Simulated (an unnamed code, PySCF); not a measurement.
Species: C$_{3}$H$_{8}$S, charge 0, multiplicity 1. SMILES: CCCS
Geometry from a B3LYP-D3(BJ)/def2-TZVP (unnamed code) optimisation:
```xyz
12

C     -2.4057     0.1959    -0.1095
C     -0.9818     0.3628     0.4177
C      0.0462    -0.3022    -0.4884
S      1.7678    -0.2020     0.1171
H     -2.6783    -0.8597    -0.1806
H     -3.1274     0.6822     0.5488
H     -2.5142     0.6342    -1.1043
H     -0.7434     1.4264     0.5089
H     -0.8972    -0.0589     1.4217
H     -0.0003     0.1052    -1.4992
H     -0.1489    -1.3738    -0.5657
H      1.8724     1.1370     0.0777
```
Charge 0, spin multiplicity 1.

Wanted: atomisation energy (electronic, to ground-state atoms), in kcal/mol. Correlated levels leave the core frozen unless marked. Open shells are spin-unrestricted. No spin-orbit coupling. Non-relativistic. The coupled-cluster limit lacks core correlation, which all-electron functionals hold. CBS(X,Y): correlation extrapolated as X^-3; Hartree-Fock from the larger set. The bracket is a focal-point correction in the basis named.

```csv
level,program,atomisation energy (kcal/mol),minus last row,rough core time
HF/STO-3G,unnamed code,1002.1,-62.7,-
HF/def2-TZVPD,PySCF,797.4,-267.4,-
HF-D3(BJ)/def2-TZVPD,PySCF + dftd3,839.8,-225.0,-
PBE/def2-TZVPD,unnamed code,1075.1,10.3,under 20 s
PBE-D3(BJ)/def2-TZVPD,unnamed code + dftd3,1080.6,15.8,under 20 s
BLYP-D3(BJ)/def2-TZVPD,unnamed code + dftd3,1056.6,-8.2,under 20 s
BLYP/def2-TZVPD,unnamed code,1045.1,-19.7,under 20 s
revPBE/def2-TZVPD,unnamed code,1042.1,-22.7,under 20 s
r2SCAN-D4/def2-TZVPD,unnamed code + dftd4,1064.7,-0.1,under 20 s
B3LYP-D4/def2-TZVPD,unnamed code + dftd4,1062.9,-1.9,under 20 s
BHLYP-D3(BJ)/def2-TZVPD,unnamed code + dftd3,1041.8,-23.0,under 20 s
BHLYP/def2-TZVPD,unnamed code,1034.7,-30.1,under 20 s
LC-wPBE/def2-TZVPD,unnamed code,1058.2,-6.6,under 20 s
MP2/6-31G*,unnamed code,971.6,-93.2,-
SCS-MP2/6-31G*,unnamed code,966.7,-98.1,-
SCS-MP2/cc-pV(T+d)Z,unnamed code,1046.5,-18.3,-
CCSD/cc-pV(D+d)Z,unnamed code,982.9,-81.9,-
CCSD(T)/6-31G*,unnamed code,968.0,-96.8,under 20 s
CCSD(T)/aug-cc-pV(D+d)Z,unnamed code,1001.0,-63.8,90 s
CCSD(T)/aug-cc-pV(T+d)Z,unnamed code,1045.6,-19.2,-
"RI-MP2/CBS(aug-cc-pV(T+d)Z,aug-cc-pV(Q+d)Z)+[CCSD(T)-MP2]/aug-cc-pV(T+d)Z",unnamed code,1064.8,0.0,-
```

Core times are rough, on shared machines, summed over the molecules involved; a dash marks a level read off another run, or run on other hardware, by another program or under a memory cap.
